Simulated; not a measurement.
`[OH][Sn]([Cl])[Cl]` radical. Total charge 0; spin multiplicity 2. Sn: def2 effective core potential.

Question: What are the harmonic wavenumbers in cm⁻¹ at PBE0-D4/def2-TZVP (finite differences of forces, unscaled)? (Best estimate.)

Answer: The calculation gave: 93, 118, 144, 229, 346, 365, 605, 836, 3853.

Question: Is this a minimum?

Answer: Yes, all 9 modes are real.

Question: Give the ideal-gas thermochemistry at 298.15 K and 1 bar (rigid rotor, harmonic oscillator; point group C1, symmetry number 1).

Answer: Zero-point energy 39.4 kJ/mol; H(298) − E = 58.7 kJ/mol; entropy 358.8 J/(mol·K), of which translation 175.3, rotation 118.0, vibration 59.7, electronic 5.8; G(298) − E = -48.3 kJ/mol. Modes under 100 cm⁻¹ are hindered rotations or soft bends, so the harmonic entropy is rough.

Wall times of runs on this molecule (5 atoms): PBE0-D4/def2-TZVP relaxation, 31 s; PBE0-D4/def2-TZVP vibrational analysis, 1.8 min. They ran on 2 threads of AMD EPYC 7R13. The hosts were shared with other jobs. The program was a development build.
